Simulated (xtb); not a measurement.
xtb input:

```bash
xtb mol.xyz --gfn 2 --sp --chrg -1 --uhf 1
```
mol.xyz:
```
3

Si    -0.00897005    -0.01185831     1.03191828
Cl     1.13086683     1.29297351    -0.40030734
Cl    -1.12347973    -1.28320784    -0.44950771
```

Question: Predict the final energy.

Answer: -11.04932 Eh (GFN2-xTB).
